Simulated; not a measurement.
Species: Zr+. Configuration: [Ar] 3d10 4s2 4p5.5 4d2 5s1 5d0.5 (fractional occupations, a model configuration).

Calculated with a radial shooting solver on a logarithmic mesh with Libxc functionals: Dirac Kohn-Sham, Wu-Cohen GGA, spin-unpolarised, spherical densities, point nucleus; open shells fill j = l - 1/2 first.

Energy parts (hartree):
| part | energy |
|---|---|
| total | -3597.40769 |
| kinetic | 3717.70508 |
| electron-nucleus | -8666.90889 |
| Hartree | 1464.90478 |
| exchange-correlation | -113.10866 |

Orbitals (lengths in bohr, moments of r in powers of bohr):
orbital,occ.,eigenvalue (hartree),<r>
1s1/2,2,-655.1027,0.03707
2s1/2,2,-91.12480,0.1623
2p1/2,2,-83.47590,0.1387
2p3/2,4,-80.31994,0.1430
3s1/2,2,-15.28596,0.4585
3p1/2,2,-12.43683,0.4550
3p3/2,4,-11.93415,0.4655
3d3/2,4,-6.90285,0.4504
3d5/2,6,-6.81101,0.4539
4s1/2,2,-2.40433,1.205
4p1/2,2,-1.63247,1.332
4p3/2,3.5,-1.56518,1.362
4d3/2,2,-0.48614,1.980
4d5/2,0,-0.48015,1.996
4f5/2,0,-0.06384,9.465
4f7/2,0,-0.06384,9.465
5s1/2,1,-0.43311,3.241
5p1/2,0,-0.28482,3.957
5p3/2,0,-0.27750,4.037
5d3/2,0.5,-0.11832,6.985
5d5/2,0,-0.11781,7.016
6s1/2,0,-0.14339,7.550

The highest occupied level is 5d3/2 at -3.220 eV. The configuration is held as typed, so some empty levels lie below it. The density falls to 0.001 e/bohr^3 at r = 4.48 bohr. Summed over all electrons, <r^2> = 68.33 bohr^2, which gives a Langevin (diamagnetic) susceptibility term of -54.1 x 10^-6 cm^3/mol.

Timing: the run behind this took 0.17 s on one thread (processor not recorded).
